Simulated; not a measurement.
Correlation energies from several functionals, in hartree. Species: Fr [Rn] 7s1; Yb2+ [Xe] 4f14; Cd2+ [Kr] 4d10; Re2+ [Xe] 4f14 5d5; Ag [Kr] 4d10 5s1. Method: non-relativistic Kohn-Sham, PBE, spin-polarised, spherical densities, point nucleus; computed with a radial shooting solver on a logarithmic mesh with Libxc functionals. Every spin shell is full or empty, so the densities are truly spherical. Functionals are evaluated on that one density, not self-consistently.

\begin{tabular}{lrrrrr}
functional & Fr & Yb2+ & Cd2+ & Re2+ & Ag \\ \hline
PW92 & -9.0781 & -7.0468 & -4.4725 & -7.5885 & -4.4414 \\
Wigner & -4.6666 & -3.6932 & -2.4778 & -3.8549 & -2.4918 \\
Chachiyo & -8.9815 & -6.9664 & -4.4135 & -7.5005 & -4.3811 \\
LYP & -4.7038 & -3.6918 & -2.3670 & -3.9382 & -2.3649 \\
P86 & -6.0369 & -4.6063 & -2.8154 & -4.9792 & -2.8016 \\
OP (B88) & -4.6133 & -3.6192 & -2.3095 & -3.8546 & -2.2945 \\
revTPSS & -5.4103 & -4.1300 & -2.5215 & -4.4661 & -2.5046 \\
SCAN & -5.3982 & -4.1500 & -2.4750 & -4.4751 & -2.4758 \\
r2SCAN & -5.4187 & -4.1668 & -2.4882 & -4.4892 & -2.4898 \\
Tao-Mo & -5.2494 & -3.9984 & -2.4064 & -4.3315 & -2.3864 \\
\end{tabular}

Cost: 5 timed runs behind this took 0.15 to 0.24 s of wall time each (median 0.22 s), on one thread (processor not recorded).
